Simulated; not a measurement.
A run for the program: U-CAM-B3LYP/def2-TZVPP on AsC+, 2S+1 = 3, a spin state set in the input, which need not be the lowest, a point of a bond scan (R = 1.744 Å). Charge +1.

Input:
```yaml
crystal:
  periodic: [false, false, false]
  atoms:
    - {symbol: C, position_ang: [0.00000000, 0.00000000, 0.00000000]}
    - {symbol: As, position_ang: [0.00000000, 0.00000000, 1.74444800]}
basis:
  gaussian:
    orbitals: def2-TZVPP
    pivot_positions_ang: [[0.00000000, 0.00000000, 0.00000000], [0.00000000, 0.00000000, 1.74444800]]
hamiltonian:
  xc: {name: CAM-B3LYP}
total_charge: 1
magnetization: {spin_polarized: true, initial_magnetization: 2}
output: {forces: true, orbitals: {seedname: ./end}}
```

Program output:

```
WARN dft: RAYON_NUM_THREADS=1 ignored (pool sized by the plan → 1); use --threads N
Functional definition: CAM-B3LYP
integrals: 0.02 GiB planned
589 factors; their error is unknown
integrals: 0.05 GiB planned
128 factors; integrals over basis functions are off by at most 1.1e-5 eV
mean field: 0.32 GiB planned
mean field evaluation 1: about -61858.1019 eV, gradient 3.8e1 eV
mean field evaluation 2: about -61842.1539 eV, gradient 5.9e1 eV
mean field evaluation 4: about -61866.1035 eV, gradient 3.3e0 eV
mean field evaluation 8: about -61866.1748 eV, gradient 2.4e-1 eV
mean field evaluation 16: about -61866.3776 eV, gradient 3.9e-3 eV
mean field evaluation 32: about -61866.3776 eV, gradient 3.5e-5 eV
mean field -61866.37757169 eV, -2273.5474412226 hartree, gradient 3.5e-5 eV, S^2 2.086312; 3 other end points of the search recorded, 0 dependent functions left out
the calculation of the forces begins
reference -61866.37765929 eV, -2273.5474444420 hartree; 20, 18 occupied and 59, 61 virtual orbitals, 589 factors
Total energy: -61866.37765929 eV, -2273.5474444420 hartree
Atom 0 at     0.000000     0.000000     0.000000 Å, force    -0.000000    -0.000000     0.448005 eV/Å
Atom 1 at     0.000000     0.000000     1.744448 Å, force    -0.000000    -0.000000    -0.448005 eV/Å
Dipole moment:     0.000000     0.000000    -0.045697 e Å
```

The run converged.

Cost: roughly 4 core-seconds.
